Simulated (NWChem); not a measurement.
|  | SMILES | formula | geometry optimised at |
|---|---|---|---|
| A | [Ag][I] | AgI | PBE0-D3(BJ)/def2-TZVP |
| B | C1[C@@H]([SiH2]C=1F)F | C3H4F2Si | PBE0/def2-SVP |
| C | [F][W]([F])([F])([F])([F])[F] | WF6 | PBE0/def2-SVP |
| D | [F][Ge][Br] | GeBrF, singlet | PBE-D3(BJ)/def2-SVP |

### Question
Rank by dipole moment, lowest first, as NWChem gives it at N12/def2-SVP; def2 core potentials past Kr. Flexible species stand in one conformer each, which need not be the lowest.

### Answer
C (0.00 D), B (1.25 D), D (2.12 D), A (3.89 D)
